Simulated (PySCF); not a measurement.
**Electron correlation in Rn⁺ (radon, charge +1)**

[Xe] 4f14 5d10 6s1 6p6, 2S determinant (an excited configuration). All numbers are calculated (PySCF 2.14, scalar relativity by spin-free X2C-1e, in x2c-TZVPPall with one added diffuse shell each of s, p, d, f type (12s8p7d4f, 99 functions)). Frozen: [Kr] 4d10 4f14; 25 electrons correlated.

```tsv
level	correlation energy (mhartree)
CCSD	-703.30
(T)	-99.61
CCSD(T)	-802.91
```

Diagnostics: T1 = 0.013, D1 = 0.0420, largest double amplitude 0.313.

Problem. Is a single reference adequate?

Solution. Not fully. A double-excitation amplitude exceeds 0.15, a sign of near-degeneracy.

This basis was not built for core-valence correlation, so the inner-shell part is incomplete.
